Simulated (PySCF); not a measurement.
## 19F chemical shifts

Theory: structure optimised with GFN2-xTB, shieldings: GIAO PBE0/pcSseg-1, in PySCF 2.14 (relativity neglected, rapidly exchanging positions averaged, in vacuum, a single conformation).

Shieldings were converted by a linear fit to measured shifts: 19F (scatter 6.0 ppm rms, 7.0 ppm with the 5 outliers that the fit left out vs CFCl3, solution or neat liquid, with a term for F on sp3 carbon). A few per cent of atoms miss by over 2 rms, more outside the fitted compound classes.

Task: Give the 19F shifts of `CN[SiH2][C@@H]([SiH3])C(F)F`.

Result: 
| compound | environment | δ (ppm) |
| --- | --- | --- |
| [CH3:1][NH:2][SiH2:3][C@@H:4]([SiH3:5])[CH:6]([F:7])[F:8] | F8: fluorine of a CF2 group | -94.6 |
| [CH3:1][NH:2][SiH2:3][C@@H:4]([SiH3:5])[CH:6]([F:7])[F:8] | F7: fluorine of a CF2 group | -109.0 |

Task: Order these by 19F shift, lowest first.
A. FC(F)(F)CC#P
B. CN([SiH3])C[SiH2]C(F)F
C. CN[SiH2][C@H](C)/C(C#N)=C/F
D. COC[C@H](F)S(=O)(=O)Cl

Result: D (-166.9 ppm, fluorine on an sp3 carbon), B (-132.4 ppm, fluorine of a CF2 group), C (-103.6 ppm, vinylic fluorine), A (-65.6 ppm, fluorine of a CF3 group).

Timing: 5 timed runs behind this (PBE0/pcSseg-1 NMR shielding; inputs of 9 to 21 atoms) took 30 to 76 s of wall time each (median 37 s), on one thread of various AMD EPYC and Arm Neoverse processors (where recorded). Some hosts were shared, so the times are rough.
